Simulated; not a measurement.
Results of a calculation; reference values are marked as such.
All-electron atom: U in [Hg] 5f3 6p5.5 6d1 7s2 7p0.5 (fractional occupations, a model configuration). Level of theory: Dirac Kohn-Sham, PBE, spin-unpolarised, spherical densities, finite nucleus; open shells fill j = l - 1/2 first; Fermi nuclear charge, rms radius 5.8571 fm (a radial shooting solver on a logarithmic mesh with Libxc functionals).

Normalised radial functions P(r) = r R(r) (large component), r in bohr:

| r | 7s1/2 |
|---|---|
| 0.003332 | 0.0411 |
| 0.004625 | 0.0439 |
| 0.006421 | 0.0427 |
| 0.008913 | 0.0348 |
| 0.01237 | 0.0174 |
| 0.01718 | -0.0100 |
| 0.02384 | -0.0423 |
| 0.0331 | -0.0647 |
| 0.04595 | -0.0545 |
| 0.06379 | 0.0015 |
| 0.08855 | 0.0743 |
| 0.1229 | 0.0835 |
| 0.1706 | -0.0199 |
| 0.2369 | -0.1261 |
| 0.3288 | -0.0488 |
| 0.4565 | 0.1476 |
| 0.6388 | 0.1338 |
| 0.8867 | -0.1443 |
| 1.231 | -0.2843 |
| 1.709 | -0.0288 |
| 2.372 | 0.3842 |
| 3.293 | 0.5841 |
| 4.571 | 0.4768 |
| 6.346 | 0.2338 |
| 8.809 | 0.0674 |
| 12.23 | 0.0100 |
| 16.98 | 0.0006 |

7s1/2: eigenvalue -4.877 eV, 6 radial nodes at r = 0.0154, 0.0634, 0.163, 0.357, 0.759, 1.75 bohr, <r> = 3.94 bohr, 90 % of the charge inside 5.73 bohr.

Run time: the run behind this took 0.23 s on one thread (processor not recorded).
